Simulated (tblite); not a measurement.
Parent: `[N:1]#[C:2][CH2:3][C@@H:4]([SiH3:5])[CH2:6][Cl:7]` with C2–C3–C4–Si5 -61°, C3–C4–C6–Cl7 63°, C4H8ClNSi.

Computed geometry: GFN2-xTB, gas phase. One conformer each, not checked by frequencies here.

```json
{"coordinate of the parent": "N1≡C2", "value": "1.144 Å"}
{"coordinate of the parent": "C2–C3", "value": "1.439 Å"}
{"coordinate of the parent": "C3–C4", "value": "1.537 Å"}
{"coordinate of the parent": "C4–Si5", "value": "1.921 Å"}
{"coordinate of the parent": "C4–C6", "value": "1.514 Å"}
{"coordinate of the parent": "C6–Cl7", "value": "1.797 Å"}
{"coordinate of the parent": "N1–C2–C3", "value": "179.0°"}
{"coordinate of the parent": "C2–C3–C4", "value": "111.7°"}
{"coordinate of the parent": "C3–C4–Si5", "value": "111.8°"}
{"coordinate of the parent": "C3–C4–C6", "value": "110.7°"}
{"coordinate of the parent": "Si5–C4–C6", "value": "110.6°"}
{"coordinate of the parent": "C4–C6–Cl7", "value": "111.5°"}
```

Task: How does the shared frame change in `[N:1]#[C:2][CH2:3][C@@H:4]([SiH3:5])[SiH2:6][CH2:7][Cl:8]` with C2–C3–C4–Si5 -63°, C3–C4–Si6–C7 175°, C4–Si6–C7–Cl8 -55°, C4H10ClNSi2? Atoms pair as N1 = N1, C2 = C2, C3 = C3, C4 = C4, Si5 = Si5 (parent first).

Result: 
```json
{"parent": "N1≡C2", "relative": "N1≡C2", "value in the relative": "1.144 Å", "change": "0.000"}
{"parent": "C2–C3", "relative": "C2–C3", "value in the relative": "1.437 Å", "change": "-0.002"}
{"parent": "C3–C4", "relative": "C3–C4", "value in the relative": "1.538 Å", "change": "+0.001"}
{"parent": "C4–Si5", "relative": "C4–Si5", "value in the relative": "1.916 Å", "change": "-0.005"}
{"parent": "N1–C2–C3", "relative": "N1–C2–C3", "value in the relative": "179.7°", "change": "+0.7"}
{"parent": "C2–C3–C4", "relative": "C2–C3–C4", "value in the relative": "111.8°", "change": "+0.1"}
{"parent": "C3–C4–Si5", "relative": "C3–C4–Si5", "value in the relative": "111.1°", "change": "-0.7"}
```

Of the parent's bonds, C4–Si5 changes most (-0.005 Å). Bonds of the relative outside the shared frame: C4–Si6 1.904, Si6–C7 1.908, C7–Cl8 1.782 Å. Point group C1 → C1.

Task: How does the shared frame change in `[N:1]#[C:2][CH2:3][C@@H:4]([SiH3:5])[SiH2:6][Cl:7]` with C2–C3–C4–Si5 -64°, C3–C4–Si6–Cl7 55°, C3H8ClNSi2? Atoms pair as N1 = N1, C2 = C2, C3 = C3, C4 = C4, Si5 = Si5 (parent first).

Result: 
```csv
parent,relative,value in the relative,change
N1≡C2,N1≡C2,1.144 Å,0.000
C2–C3,C2–C3,1.438 Å,-0.001
C3–C4,C3–C4,1.540 Å,+0.003
C4–Si5,C4–Si5,1.912 Å,-0.009
N1–C2–C3,N1–C2–C3,179.4°,+0.4
C2–C3–C4,C2–C3–C4,111.8°,+0.1
C3–C4–Si5,C3–C4–Si5,111.1°,-0.7
```

Of the parent's bonds, C4–Si5 changes most (-0.009 Å). Bonds of the relative outside the shared frame: C4–Si6 1.908, Si6–Cl7 2.021 Å. Point group C1 → C1.

Task: How does the shared frame change in `[N:1]#[C:2][CH2:3][C@@H:4]([CH2:5][Cl:6])[SiH2:7][SiH3:8]` with C2–C3–C4–C5 -63°, C3–C4–C5–Cl6 179°, C3–C4–Si7–Si8 158°, C4H10ClNSi2? Atoms pair as N1 = N1, C2 = C2, C3 = C3, C4 = C4, Si5 = Si7, C6 = C5, Cl7 = Cl6 (parent first).

Result: 
```
   parent   relative  value in the relative  change
    N1≡C2      N1≡C2                1.143 Å  -0.001
    C2–C3      C2–C3                1.439 Å   0.000
    C3–C4      C3–C4                1.536 Å  -0.001
   C4–Si5     C4–Si7                1.931 Å  +0.010
    C4–C6      C4–C5                1.517 Å  +0.003
   C6–Cl7     C5–Cl6                1.781 Å  -0.016
 N1–C2–C3   N1–C2–C3                 179.3°    +0.3
 C2–C3–C4   C2–C3–C4                 111.9°    +0.2
C3–C4–Si5  C3–C4–Si7                 112.6°    +0.8
 C3–C4–C6   C3–C4–C5                 108.8°    -1.9
Si5–C4–C6  Si7–C4–C5                 111.1°    +0.5
C4–C6–Cl7  C4–C5–Cl6                 110.4°    -1.1
```

Of the parent's bonds, C6–Cl7 changes most (-0.016 Å). Bonds of the relative outside the shared frame: Si7–Si8 2.311 Å. Point group C1 → C1.

Time and hardware: 4 timed runs behind this (GFN2-xTB geometry optimisation; inputs of 15 to 18 atoms) took 0.58 to 3.3 s of wall time each, on one thread of Arm Neoverse N1. The hosts were shared, so the times are rough.
